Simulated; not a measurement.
Task: These are the eigenvalues of the occupied orbitals of an atom or ion with whole-number occupations (eV). Method: scalar-relativistic Kohn-Sham, LB94 model potential, spin-unpolarised, spherical densities, finite nucleus; Fermi nuclear charge, rms radius of each element as measured or else 0.836 A^(1/3) + 0.57 fm; computed with a radial shooting solver on a logarithmic mesh with Libxc functionals.

| orbital | eigenvalue |
|---|---|
| 1s | -93511.29 |
| 2s | -16901.33 |
| 2p | -14429.32 |
| 3s | -4113.427 |
| 3p | -3409.276 |
| 3d | -2710.262 |
| 4s | -960.6010 |
| 4p | -730.8599 |
| 4d | -470.3621 |
| 4f | -184.1319 |
| 5s | -178.8467 |
| 5p | -112.5218 |
| 5d | -39.1865 |
| 6s | -21.9523 |
| 6p | -9.8532 |

Which element is it, and in what charge state? The configuration may be excited.

Result: Z = 84, polonium, charge 0: Po in [Hg] 6p4. The list shows which subshells hold electrons but not how many an open one holds; the 1s level, -3436.5 hartree, gives Z - s = 82.9 by -(Z - s)^2/2, which with screening and relativity narrows Z to a few neighbours, and the depths of the outer levels then fix element, charge and occupations together.

The run behind this took 0.87 s on one thread (processor not recorded).
